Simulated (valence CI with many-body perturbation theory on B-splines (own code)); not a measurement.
**Level structure of Fm⁵⁹⁺**

Method: relativistic CI+MBPT: five valence electrons over a frozen Dirac-Fock core [Kr], a basis of 7 s, 7 p, 8 d, 6 f, 4 g, 1 h functions for each j, with the one-electron correlation potential Σ1, the two-electron term Σ2, the three-electron term Σ3, Breit, model QED; selected CI, second order for the rest, scaled by the run's own slope (own B-spline code, finite nucleus).

No measured spectrum was set against this ion. As an estimate, large intervals hold to a few tenths of a per cent, small ones and those within an open d or f shell to about a per cent. Excitations out of the core, of the other parity, are not computed and may begin above about 211 eV (a cautious bound); beyond it only levels of the ground parity were kept, without lifetimes.

Levels 1 to 37 of 37, with energies above the lowest level, (4d3/2^4 4d5/2) J=5/2. "Leading %" is the weight of the configuration and term that name the level; weights of strongly mixed levels are sums over their largest components and can fall short. In the jj column 3d3/2^4 stands for four electrons in 3d with j = 3/2. Lifetimes count E1, E2, E3, M1 and M2 decay at the calculated energies, and are blank where another channel may lead or the interval is too uncertain; long ones can be off by a factor of two.

| No. | Configuration | Term | J | E (eV) | Leading % | g | Lifetime | Leading jj |
| --- | --- | --- | --- | --- | --- | --- | --- | --- |
| 1 | 4d⁵ | ²D | 5/2 | 0.00 | 28 | 1.226 |  | 4d3/2^4 4d5/2 (99 %) |
| 2 | 4d⁵ | ⁶S | 5/2 | 80.10 | 29 | 1.318 | 128 ns | 4d3/2^3 4d5/2^2 (99 %) |
| 3 | 4d⁵ | ⁴G | 7/2 | 86.79 | 29 | 1.170 | 291 ns | 4d3/2^3 4d5/2^2 (100 %) |
| 4 | 4d⁵ | ⁴D | 3/2 | 87.91 | 37 | 1.112 | 143 ns | 4d3/2^3 4d5/2^2 (99 %) |
| 5 | 4d⁵ | ²H | 11/2 | 88.14 | 47 | 1.090 |  | 4d3/2^3 4d5/2^2 (100 %) |
| 6 | 4d⁵ | ²G | 9/2 | 91.22 | 37 | 1.127 | 197 μs | 4d3/2^3 4d5/2^2 (99 %) |
| 7 | 4d⁵ | ²D | 5/2 | 93.58 | 41 | 1.119 | 10.6 μs | 4d3/2^3 4d5/2^2 (99 %) |
| 8 | 4d⁵ | ²F | 7/2 | 95.87 | 40 | 1.055 | 7.06 μs | 4d3/2^3 4d5/2^2 (99 %) |
| 9 | 4d⁵ | ²S | 1/2 | 96.44 | 37 | 1.700 | 51.3 μs | 4d3/2^3 4d5/2^2 (98 %) |
| 10 | 4d⁵ | ²D | 3/2 | 107.23 | 67 | 0.810 | 2.39 μs | 4d3/2^3 4d5/2^2 (98 %) |
| 11 | 4d⁵ | ⁶S | 5/2 | 166.02 | 40 | 1.344 | 69.7 ns | 4d3/2^2 4d5/2^3 (98 %) |
| 12 | 4d⁵ | ⁴D | 7/2 | 171.60 | 52 | 1.209 | 118 ns | 4d3/2^2 4d5/2^3 (100 %) |
| 13 | 4d⁵ | ⁴G | 11/2 | 172.34 | 51 | 1.094 | 177 ns | 4d3/2^2 4d5/2^3 (100 %) |
| 14 | 4d⁵ | ⁴G | 9/2 | 173.26 | 66 | 1.142 | 177 ns | 4d3/2^2 4d5/2^3 (99 %) |
| 15 | 4d⁵ | ⁴D | 1/2 | 175.82 | 79 | 0.406 | 94.3 ns | 4d3/2^2 4d5/2^3 (99 %) |
| 16 | 4d⁵ | ²I | 13/2 | 175.84 | 100 | 1.067 | 909 ns | 4d3/2^2 4d5/2^3 (100 %) |
| 17 | 4d⁵ | ⁴P | 3/2 | 176.99 | 54 | 1.156 | 75.8 ns | 4d3/2^2 4d5/2^3 (99 %) |
| 18 | 4d⁵ | ²F | 5/2 | 177.41 | 42 | 1.019 | 130 ns | 4d3/2^2 4d5/2^3 (99 %) |
| 19 | 4d⁵ | ²H | 9/2 | 181.01 | 52 | 1.102 | 122 ns | 4d3/2^2 4d5/2^3 (100 %) |
| 20 | 4d⁵ | ²G | 7/2 | 182.26 | 61 | 0.982 | 371 ns | 4d3/2^2 4d5/2^3 (100 %) |
| 21 | 4d⁵ | ²D | 3/2 | 183.12 | 81 | 0.866 | 286 ns | 4d3/2^2 4d5/2^3 (98 %) |
| 22 | 4d⁵ | ⁴F | 5/2 | 183.17 | 66 | 1.052 | 109 ns | 4d3/2^2 4d5/2^3 (99 %) |
| 23 | 4d⁵ | ⁴P | 1/2 | 186.99 | 51 | 1.734 | 161 ns | 4d3/2^2 4d5/2^3 (97 %) |
| 24 | 4d⁵ | ²G | 7/2 | 187.48 | 49 | 1.027 | 232 ns | 4d3/2^2 4d5/2^3 (99 %) |
| 25 | 4d⁵ | ²G | 9/2 | 192.56 | 81 | 1.102 | 431 ns | 4d3/2^2 4d5/2^3 (99 %) |
| 26 | 4d⁵ | ²P | 3/2 | 200.75 | 74 | 1.178 | 414 ns | 4d3/2^2 4d5/2^3 (99 %) |
| 27 | 4d⁵ | ²D | 5/2 | 203.79 | 83 | 1.175 | 277 ns | 4d3/2^2 4d5/2^3 (98 %) |
| 28 | 4d⁵ | ⁴P | 5/2 | 258.96 | 32 | 1.266 |  | 4d3/2 4d5/2^4 (99 %) |
| 29 | 4d⁵ | ²F | 7/2 | 264.84 | 28 | 1.179 |  | 4d3/2 4d5/2^4 (100 %) |
| 30 | 4d⁵ | ²H | 11/2 | 266.25 | 52 | 1.075 |  | 4d3/2 4d5/2^4 (100 %) |
| 31 | 4d⁵ | ⁴D | 3/2 | 266.26 | 33 | 1.033 |  | 4d3/2 4d5/2^4 (99 %) |
| 32 | 4d⁵ | ²G | 9/2 | 269.78 | 47 | 1.117 |  | 4d3/2 4d5/2^4 (99 %) |
| 33 | 4d⁵ | ²D | 5/2 | 272.37 | 54 | 1.109 |  | 4d3/2 4d5/2^4 (99 %) |
| 34 | 4d⁵ | ²G | 7/2 | 274.37 | 46 | 1.028 |  | 4d3/2 4d5/2^4 (99 %) |
| 35 | 4d⁵ | ²S | 1/2 | 277.25 | 40 | 1.460 |  | 4d3/2 4d5/2^4 (98 %) |
| 36 | 4d⁵ | ²D | 3/2 | 287.46 | 73 | 0.844 |  | 4d3/2 4d5/2^4 (98 %) |
| 37 | 4d⁵ | ²D | 5/2 | 356.83 | 34 | 1.168 |  | 4d5/2^5 (99 %) |

The ionisation energy to 4d⁴ ³P0 of the next ion comes out as 3811.5 eV (NIST: 3810 ± 7 eV (theoretical)). All 37 levels together are meant to be complete up to 211.38 eV.

The calculation behind this needed 5.7 min of wall time on one thread of Intel Xeon at 2.3 GHz. The host was shared, so the time is rough.
